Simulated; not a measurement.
The same redistribution along the group B, Al, Ga, In.

Gas-phase electronic energies from the program, PBE0-D4/def2-TZVP geometries. CBS: MP2 limit from def2 TZ/QZ plus the TZ coupled-cluster correction, frozen cores. This one scheme is used for every species. Elements past krypton have def2 core potentials. For Ga, In outer-core shells are correlated without core-valence functions, which leaves a few kJ/mol of doubt a bond. Scalar relativity is left out up to krypton. Each species was taken in one conformer, which may not be the lowest.

Problem. Order these by ΔE at CCSD(T)/CBS, lowest first. (Estimate.)
A. `C[O][Al]([OH])[SH]` + `C[Si](N)(O)Cl` → `C[O][Al]([OH])[OH]` + `C[Si](N)(S)Cl`
B. `COB(O)S` + `C[Si](N)(O)Cl` → `COB(O)O` + `C[Si](N)(S)Cl`
C. `C[O][Ga]([OH])[SH]` + `C[Si](N)(O)Cl` → `C[O][Ga]([OH])[OH]` + `C[Si](N)(S)Cl`
D. `C[O][In]([OH])[SH]` + `C[Si](N)(O)Cl` → `C[O][In]([OH])[OH]` + `C[Si](N)(S)Cl`

Solution. B (-16.5 kJ/mol), A (+19.5 kJ/mol), C (+81.5 kJ/mol), D (+112.6 kJ/mol).

Largest T1 diagnostic: 0.017, for `C[O][In]([OH])[OH]`.

Wall times of runs on species here: PBE0-D4/def2-TZVP vibrational analysis (4 runs), 72 s to 2.9 min each. They ran on 4 threads of Arm Neoverse V1 or Arm Neoverse V2. Shared hosts; development build.
